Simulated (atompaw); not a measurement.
# What one change does to a pseudopotential (lawrencium, PAW (atompaw))

lawrencium, PAW, made with atompaw 4.2.0.5 (PBE, scalar-relativistic). Core [Xe] 4f14 5d10, reference 5f14 6s2 6p6 6d0 7s2 7p0.5 (charge +0.5). Waves: 6s (bound): rc 1.50 bohr; 7s (bound): rc 1.85 bohr; 6p (bound): rc 2.05 bohr; 7p (bound): rc 3.00 bohr; 6d (bound, empty): rc 3.00 bohr; 6d channel at 2.45 Ry: rc 3.00 bohr; 5f (bound): rc 0.90 bohr; 5f channel at 1.5 Ry: rc 0.90 bohr. Local part: bessel scheme, radius 2.20 bohr. Core correction: smooth core density matched at 2.65 bohr. Augmentation charge: sinc compensation charge, radius 2.60 bohr; PAW radius 3.00 bohr; waves and projectors: modrrkj vanderbiltortho.

Change: local potential bessel scheme, radius 1.28 bohr.

Cutoffs: the cutoffs (Ry, on a coarse ladder) from which the occupation-weighted sum of valence levels, in a spherical-Bessel basis at the reference potential, stays within 10 and 1 mRy of its value at 400 Ry; they do not see the model core or the augmentation charge, which bear on the density cutoff.

Task: What does the change do?

Result: A bound ghost appears in d, which as a rule spoils a file; the range in which the p phases agree narrows (upper end 4.9 → 2.8); the range in which the f phases agree widens (upper end -1.2 → 0.8). A state that the projectors do not describe sees the local part alone, so a deeper or shallower local part can create or remove a ghost.

```tsv
quantity	base	changed
cutoff, loose	160 Ry	160 Ry
cutoff, tight	over 300 Ry	over 300 Ry
bound ghosts	none	d
s: phases at 3.02 bohr within 0.05 rad from the reference energy up to (Ry; the scan ends near 5)	3.1	3.7
p: phases at 3.02 bohr within 0.05 rad from the reference energy up to (Ry; the scan ends near 5)	4.9	2.8
d: phases at 3.02 bohr within 0.05 rad from the reference energy up to (Ry; the scan ends near 5)	2.2	2.2
f: phases at 3.02 bohr within 0.05 rad from the reference energy up to (Ry; the scan ends near 5)	-1.2	0.8
lowest overlap eigenvalue by channel	s 0.45, p 0.74, d 1.00, f 0.04	s 0.25, p 0.75, d 1.00, f 0.01
```

 A true bound ghost makes a file unfit for plane-wave use even where its test errors are small: the radial tests pick states by their node count and pass the ghost by. The cutoffs see the waves, projectors and local potential, not the compensation charge or the core.

Two timed runs behind this took 11 s of wall time each, on one thread (processor not recorded).
